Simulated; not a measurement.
He, 2 electrons, occupied as [He]. All-electron calculation, scalar-relativistic Kohn-Sham, AM05, spin-unpolarised, spherical densities, point nucleus. Program: a radial shooting solver on a logarithmic mesh with Libxc functionals.

Normalised radial functions P(r) = r R(r), r in bohr:

r,1s
0.06038,0.2532
0.07676,0.3116
0.09758,0.3802
0.124,0.4588
0.1577,0.5461
0.2005,0.6389
0.2548,0.7318
0.324,0.8165
0.4118,0.8821
0.5236,0.9166
0.6656,0.9088
0.8461,0.8517
1.076,0.7460
1.367,0.6022
1.738,0.4403
2.21,0.2853
2.809,0.1594
3.571,0.0741

1s: eigenvalue -15.432 eV, 0 radial nodes, <r> = 0.954 bohr, 90 % of the charge inside 1.75 bohr.

Timing: the run behind this took 0.05 s (wall time) on one thread (processor not recorded).
